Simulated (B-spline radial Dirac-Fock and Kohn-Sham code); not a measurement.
X-ray scattering factor of Zr

System: atomic zirconium in the configuration [Kr] 4d1 5s2 5p1 (not the ground configuration).

Calculated with an atomic code on a B-spline grid, using Dirac-Fock densities. f₀ is the Fourier transform of the spherical electron density, S the Waller-Hartree incoherent function, and s = sin θ/λ.

| s (Å⁻¹) | f₀ | S |
| --- | --- | --- |
| 0 | 40.000 | 0.000 |
| 0.06 | 38.182 | 2.287 |
| 0.07 | 37.655 | 2.837 |
| 0.08 | 37.109 | 3.365 |
| 0.09 | 36.558 | 3.864 |
| 0.11 | 35.472 | 4.770 |
| 0.13 | 34.437 | 5.580 |
| 0.16 | 32.993 | 6.697 |
| 0.19 | 31.648 | 7.762 |
| 0.22 | 30.366 | 8.792 |
| 0.27 | 28.322 | 10.418 |
| 0.32 | 26.402 | 11.938 |
| 0.38 | 24.315 | 13.650 |
| 0.45 | 22.217 | 15.476 |
| 0.53 | 20.208 | 17.282 |
| 0.63 | 18.088 | 19.165 |
| 0.75 | 15.857 | 21.083 |
| 0.9 | 13.362 | 23.197 |
| 1.07 | 10.965 | 25.306 |
| 1.27 | 8.838 | 27.422 |
| 1.51 | 7.192 | 29.486 |
| 1.8 | 6.064 | 31.398 |
| 2.14 | 5.270 | 33.056 |

f₀ starts at the number of electrons, 40, and has fallen to half at s ≈ 0.54 Å⁻¹. The sum of ⟨r²⟩ over the electrons is 81.06 bohr². It fixes the forward electron scattering factor, f_e(0) = (a₀/3)Σ⟨r²⟩ = 14.298 Å.
